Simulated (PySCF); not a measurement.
Atoms are numbered as in `[CH2:1]=[CH:2][CH2:3][O:4][C:5]([F:6])([F:7])[CH2:8][F:9]`. Hydrogens are named by the atom that carries them. Ha(C1) is cis to C3; Hb(C1) is trans to C3.

Method: GFN2-xTB geometry, σ from GIAO-PBE0/pcSseg-1, in PySCF (no relativistic terms, one averaged value for each set of equivalent atoms, single conformer, no solvent).

Scale: ¹³C against TMS (reference shieldings calculated alike).

Task: Do the ¹³C shifts follow the atomic charges (in e)? Tabulate both.

Result: 
```tsv
atoms	hybridisation	δ (ppm)	σ para (ppm)	Hirshfeld	IAO	Mulliken	ESP-fitted
C2	sp2	142.2	-211	-0.04	-0.14	-0.25	-0.10
C5	sp3	129.1	-180	+0.23	+0.70	+0.66	+0.61
C1	sp2	124.9	-191	-0.09	-0.31	-0.14	-0.48
C8	sp3	86.0	-142	+0.01	+0.02	+0.20	-0.04
C3	sp3	69.3	-129	+0.00	-0.07	+0.09	+0.21
```

Correlation coefficients of δ with charge over these carbons: Hirshfeld +0.09, IAO +0.14, Mulliken -0.14, ESP-fitted -0.13; with the paramagnetic shielding -0.98. With so few points, grouped by hybridisation, these coefficients are fragile. Charge is one influence among several: hybridisation and low-lying excitations act through the paramagnetic term.

Shifts are as computed. Against solution values, carbons near 30 ppm lie about +3 ppm off and those near 130 ppm about +5 ppm. Of 1309 compounds with measured shifts, 239 miss one by over three times the rms of a fit or turn the order of signals round; such compounds aren't used in these exercises.

Time and hardware: the PBE0/pcSseg-1 NMR shielding run behind this (16 atoms in its input) took 64 s of wall time on one thread of Arm Neoverse N1, with a peak memory of 0.83 GiB. The host was shared with other jobs.
